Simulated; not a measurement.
Zr V, 36 electrons, occupied as [Ar] 3d10 4s1.5 4p6 4f0.5 (fractional occupations, a model configuration). All-electron calculation, scalar-relativistic Kohn-Sham, r2SCAN, spin-unpolarised, spherical densities, finite nucleus; meta-GGA in the generalised Kohn-Sham scheme; Fermi nuclear charge, rms radius 4.2694 fm. Program: a radial shooting solver on a logarithmic mesh with Libxc functionals.

Unscreened Slater integrals over Kohn-Sham orbitals (eV). Empty in this configuration: 4d.

F0(4f,4f): 7.6024
F2(4f,4f): 3.8720
F4(4f,4f): 2.4960
F6(4f,4f): 1.8176
F0(4f,4p): 9.7516
F2(4f,4p): 3.0520
G2(4f,4p): 1.9200
G4(4f,4p): 1.2663
F0(4f,4s): 9.8358
G3(4f,4s): 1.2604
F0(4f,3d): 10.075
F2(4f,3d): 0.65902
F4(4f,3d): 0.17180
G1(4f,3d): 0.18520
G3(4f,3d): 0.10504
G5(4f,3d): 0.071625
F0(4f,4d): 9.4303
F2(4f,4d): 3.6544
F4(4f,4d): 2.1107
G1(4f,4d): 3.8213
G3(4f,4d): 2.2711
G5(4f,4d): 1.5741
F0(4p,4p): 18.840
F2(4p,4p): 10.013
F0(4p,4s): 19.684
G1(4p,4s): 13.432
F0(4p,3d): 24.268
F2(4p,3d): 5.6376
G1(4p,3d): 1.8345
G3(4p,3d): 1.7600
F0(4p,4d): 16.468
F2(4p,4d): 8.2652
G1(4p,4d): 10.303
G3(4p,4d): 6.3499
F0(4s,4s): 20.678
F0(4s,3d): 26.242
G2(4s,3d): 2.1951
F0(4s,4d): 16.998
G2(4s,4d): 7.4670
F0(3d,3d): 54.969
F2(3d,3d): 26.939
F4(3d,3d): 17.085
F0(3d,4d): 19.838
F2(3d,4d): 3.7316
F4(3d,4d): 1.6287
G0(3d,4d): 1.2637
G2(3d,4d): 1.4006
G4(3d,4d): 1.0483
F0(4d,4d): 14.849
F2(4d,4d): 7.6419
F4(4d,4d): 5.0634

Derived for the open shells (J is the average intra-shell exchange parameter used in DFT+U). 4f: F4/F2 = 0.645, F6/F2 = 0.469, J = (286 F2 + 195 F4 + 250 F6)/6435 = 0.3183 eV.

Run time: the run behind this took 0.12 s of wall time on one thread (processor not recorded).
